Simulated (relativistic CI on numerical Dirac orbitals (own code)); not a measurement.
A reference radial Dirac CI calculation of Bk gave the lowest total energy -32105.48438 Ha in 99 SCF steps, from this input:

```
atom Bk  Z=97  charge=0  electrons=97
nucleus A=247  rms_radius_fm=5.8153
hamiltonian dirac-coulomb  breit=on  qed=on  c_scale=1
orbitals kli  potential=per-configuration
slater_scale 1
correlation none
mixing on
grid step=0.0125 r_max=323.6
scf mixing=0.4 start=green max_iterations=150 tolerance=2e-08 node_fill=0.05
configurations
  [Rn] 5f9 7s2
  [Rn] 5f10 7s
  [Rn] 5f11
end
```

One setting was then changed, and the output read:

```
SCF 1: [Rn] 5f9 7s2
 iter      energy (Ha)   residual   last orbital (Ha)
    1    -32162.411442   2.09e+00     -0.26720
    2    -32154.852105   2.41e+00     -0.18554
    3    -32181.076306   8.48e-01     -0.41090
    4    -32183.124320   3.78e-01     -0.40058
    5    -32183.391880   3.32e-01     -0.33162
    6    -32183.455116   1.91e-01     -0.29315
    7    -32183.455552   1.89e-01     -0.29201
    8    -32183.466358   1.20e-01     -0.24984
    9    -32183.468810   9.44e-02     -0.22950
   10    -32183.469072   1.12e-01     -0.20905
   11    -32183.465282   1.38e-01     -0.19338
   12    -32183.465294   1.38e-01     -0.19349
   13    -32183.465245   1.38e-01     -0.19332
   14    -32183.465644   1.35e-01     -0.19542
   15    -32183.466579   1.15e-01     -0.20704
   16    -32183.466676   1.14e-01     -0.20690
   17    -32183.455077   4.76e-02     -0.37149
   18    -32183.450462   7.98e-02     -0.31636
   19    -32183.463712   5.36e-02     -0.33438
   20    -32183.409252   1.49e-01     -0.35003
   21    -32183.443350   8.66e-02     -0.37430
   22    -32183.447900   7.97e-02     -0.38091
   23    -32183.453605   3.10e-02     -0.38172
   24    -32183.463078   1.19e-02     -0.37634
   25    -32183.463166   9.42e-03     -0.37353
   26    -32183.463920   7.44e-03     -0.37392
   27    -32183.465172   3.47e-03     -0.37580
   28    -32183.465719   1.36e-03     -0.37666
      ... 57 steps not shown
SCF 3: [Rn] 5f11
 iter      energy (Ha)   residual   last orbital (Ha)
   16    -32183.018276   1.27e-03     -0.75942
   17    -32183.018262   1.48e-03     -0.75933
   18    -32183.017491   7.67e-03     -0.75896
   19    -32183.017182   9.86e-03     -0.75890
   20    -32183.017231   9.44e-03     -0.75898
   21    -32183.017507   7.24e-03     -0.75922
   22    -32183.017979   3.16e-03     -0.75970
   23    -32183.018307   7.12e-05     -0.76006
   24    -32183.018323   8.11e-05     -0.76007
   25    -32183.018313   1.38e-05     -0.76006
   26    -32183.018314   9.13e-07     -0.76007
   27    -32183.018314   7.65e-09     -0.76007
orbital energies (Ha): 5d3/2 -4.9065  5d5/2 -4.4848  6s -2.2178  6p1/2 -1.4474  6p3/2 -1.0021  5f5/2 -0.3908  5f7/2 -0.3386  7s -0.3758
configuration averages (Ha): Dirac-Coulomb, Breit, QED
  5f9 7s2                     -32183.466016   45.690710   32.526019
  5f10 7s                     -32183.293690   45.687993   32.524872
  5f11                        -32183.018314   45.686363   32.524042
levels: no., configuration, term, J, E (cm-1), weight
   1 5f9 7s2                6H*  15/2             0.0  0.77
   2 5f9 7s2                6H*  13/2          6277.3  0.87
   3 5f9 7s2                6F*  11/2          7329.5  0.40
   4 5f9 7s2                6F*  9/2           7905.1  0.38
   5 5f9 7s2                6H*  11/2         10194.7  0.44
   6 5f9 7s2                6H*  9/2          11382.7  0.59
   7 5f9 7s2                6F*  7/2          12638.2  0.38
   8 5f9 7s2                6H*  7/2          13246.7  0.40
   9 5f9 7s2                6F*  3/2          13808.6  0.43
  10 5f9 7s2                6H*  5/2          14345.1  0.62
  11 5f9 7s2                6F*  5/2          15222.7  0.69
  12 5f9 7s2                2K*  15/2         15818.0  0.25
  13 5f9 7s2                6F*  1/2          16205.1  0.65
  14 5f9 7s2                4K*  17/2         20233.1  0.46
lowest total energy -32105.484099 Ha
end: converged
```

Which setting was changed?
A. grid step
B. SCF mixing
C. Breit term
D. configuration list

A. The grid step 0.02.
